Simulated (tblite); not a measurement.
Compound: C₅H₈NO (doublet state).
Numbering: `[CH3:1]/[CH:2]=[N:3]\[CH2:4][CH:5][CH:6]=[O:7]` (hydrogens: H8, H9, H10 on C1; H11 on C2; H12, H13 on C4; H14 on C5; H15 on C6)

Geometry (GFN2-xTB, Å), atoms numbered from 1 in this order:
```
atom  x, y, z in Å
C1    -1.7177    0.7904    0.1316
C2    -1.3324   -0.5694    0.6158
N3    -0.4146   -1.3277    0.2198
C4     0.4960   -1.0311   -0.8383
C5     1.6206   -0.1264   -0.5169
C6     1.7676    0.6241    0.6644
O7     2.6885    1.4099    0.8785
H8    -2.7932    0.8296   -0.0312
H9    -1.4738    1.5210    0.9023
H10   -1.1961    1.0668   -0.7808
H11   -1.9321   -0.9587    1.4340
H12   -0.0326   -0.6281   -1.7206
H13    0.9179   -1.9954   -1.1607
H14    2.4108   -0.0664   -1.2513
H15    0.9865    0.4695    1.4314
```

Method: GFN2-xTB as coded in tblite; computed harmonic values from a numerical Hessian at the method's own geometry, unscaled. This tight-binding method is rough: wavenumbers can miss measured ones by several per cent, in bad cases by 10 to 20. One conformer, not necessarily the lowest. Open shells enter through the occupations alone, without spin polarisation, and single modes of such species can be off by tens of per cent.

Harmonic wavenumbers (cm⁻¹): 41.6, 47.5, 102.2, 167.5, 186.4, 269.4, 339.2, 452.4, 557.1, 635.1, 679.4, 807.8, 837.0, 885.3, 917.3, 973.4, 1011.3, 1089.9, 1111.3, 1135.1, 1193.3, 1265.2, 1323.6, 1331.5, 1377.9, 1398.0, 1423.8, 1455.8, 1464.2, 1578.1, 1757.3, 2784.7, 2785.6, 2875.3, 3003.9, 3010.4, 3028.6, 3053.9, 3080.7.

A = 4345, B = 1693, C = 1396 MHz; mass 98.061 u (most abundant isotopes); point group C1, symmetry number 1; spin multiplicity 2.

Question: Zero-point energy?

Answer: ½Σν̃ = 25719 cm⁻¹ = 73.53 kcal/mol.

Question: Give the ideal-gas entropy at 400 K and 1 bar in the rigid-rotor, harmonic-oscillator model (classical rotation).

Answer: Translation 41.15, rotation 28.72, vibration 31.96, spin (R ln 2) 1.38: S = 103.2 cal/(mol K).

Question: And Cp and H(400 K) − H(0)?

Answer: Cp = 37.73 cal/(mol K), of which vibrations give 29.78 (their classical limit is 39 R = 77.5); H(400 K) − H(0) = 9.38 kcal/mol without the zero-point energy, 6.20 from vibrations.

Question: Blend soft modes into free rotors: weight 1/[1 + (100 cm⁻¹/ν̃)⁴] for the oscillator and the rest for a rotor with moment μB/(μ + B), μ = h/(8π²ν), B = 10⁻⁴⁴ kg m². What vibrational entropy results?

Answer: 28.25 cal/(mol K) in place of 31.96, which changes −T·S at 400 K by +1.48 kcal/mol.

Question: Which modes carry the vibrational entropy at 400 K?

Answer: 41.6 cm⁻¹: 5.76; 47.5 cm⁻¹: 5.50; 102.2 cm⁻¹: 3.99; 167.5 cm⁻¹: 3.02; 186.4 cm⁻¹: 2.82; 269.4 cm⁻¹: 2.13 cal/(mol K); the other 33 give 8.74 together.

Question: What must be added to the electronic energy to get the Gibbs energy at 400 K and 1 bar?

Answer: ZPE + [H(400 K) − H(0)] − T·S = 73.53 + 9.38 − 41.28 = 41.63 kcal/mol.

Question: How do the functions run with temperature in this model?

Answer: 
| T (K) | S (cal/(mol K)) | Cp (cal/(mol K)) | H − H(0) (kcal/mol) | G − H(0) (kcal/mol) | ln q(vib) |
| --- | --- | --- | --- | --- | --- |
| 100 | 68.9 | 17.0 | 1.28 | -5.62 | 1.96 |
| 200 | 82.7 | 23.3 | 3.30 | -13.24 | 4.24 |
| 300 | 93.4 | 30.4 | 5.97 | -22.06 | 6.30 |
| 500 | 112.3 | 44.3 | 13.49 | -42.68 | 10.21 |
| 800 | 136.4 | 58.2 | 29.05 | -80.11 | 15.77 |
| 1000 | 150.1 | 64.3 | 41.33 | -108.80 | 19.24 |

q(vib) and H(0) count from the zero-point level.

Hindered rotation and anharmonicity are outside this model. Other conformers, if any are populated, would add a mixing term that is left out. The structure is chiral; the term R ln 2 for an equal mix with its mirror image is left out.

The GFN2-xTB harmonic vibrations run behind this (15 atoms in its input) took 0.58 s (wall time) on one thread of Arm Neoverse N1. The host was shared with other jobs, which can slow a run.
